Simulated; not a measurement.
Species: Fr XII. Configuration: [Xe] 4f14 5d8. All-electron calculation, scalar-relativistic Kohn-Sham, PBE, spin-unpolarised, spherical densities, point nucleus. Program: a radial shooting solver on a logarithmic mesh with Libxc functionals.

Unscreened Slater integrals over Kohn-Sham orbitals (cm^-1).

integral    value
F0(5d,5d)  204190
F2(5d,5d)  109360
F4(5d,5d)   74754
F0(5d,5p)  218650
F2(5d,5p)  115080
G1(5d,5p)  143130
G3(5d,5p)   90539
F0(5d,5s)  227490
G2(5d,5s)  100670
F0(5d,4f)  257430
F2(5d,4f)   70091
F4(5d,4f)   34216
G1(5d,4f)   20722
G3(5d,4f)   21396
G5(5d,4f)   17745
F0(5p,5p)  237840
F2(5p,5p)  129000
F0(5p,5s)  250250
G1(5p,5s)  167390
F0(5p,4f)  292180
F2(5p,4f)   91935
G2(5p,4f)   30080
G4(5p,4f)   27083
F0(5s,5s)  265770
F0(5s,4f)  320020
G3(5s,4f)   38770
F0(4f,4f)  504650
F2(4f,4f)  257710
F4(4f,4f)  165780
F6(4f,4f)  120510

Derived for the open shells (J is the average intra-shell exchange parameter used in DFT+U). 5d: Racah B = F2/49 - 5 F4/441 = 1384 cm^-1, C = 35 F4/441 = 5933 cm^-1, C/B = 4.29, F4/F2 = 0.684, J = (F2 + F4)/14 = 13150 cm^-1.

The calculation behind this needed 2.6 s (wall time) on one thread (processor not recorded).
